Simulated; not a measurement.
Reaction (redistribution): `CO[Si](O)([SiH3])Br` + `BOC(C)C` → `BOC(C)[SiH3]` + `CO[Si](C)(O)Br`

Program: an electronic-structure code. Geometries: PBE0-D4/def2-TZVP. ΔE: electronic, gas phase. CBS: MP2 limit from def2 TZ/QZ plus the TZ coupled-cluster correction, frozen cores. DFT in def2-TZVPP. For Br outer-core shells are correlated without core-valence functions, which leaves a few kJ/mol of doubt a bond. Scalar relativity is left out up to krypton. One conformer a species, not always the lowest.

| level | ΔE (kcal/mol) |
| --- | --- |
| PBE-D4 | -2.9 |
| PBE | -2.7 |
| MP2/def2-TZVPP | -6.4 |
| CCSD/CBS(def2) | -5.2 |

What does CCSD(T)/CBS give? (An estimate is asked.)

Computed: -5.1 kcal/mol. The listed levels differ from it by 2.2, 2.4, -1.3, -0.1 kcal/mol.

Largest T1 diagnostic among the species: 0.013.

CCSD(T)/CBS has its own doubt, a few kJ/mol and more with outer-core shells, so smaller differences from it don't rank the levels.

Wall time of a run on species here: PBE0-D4/def2-TZVP vibrational analysis, 2.8 min. It ran on 4 threads (processor not recorded). Development build of the program.
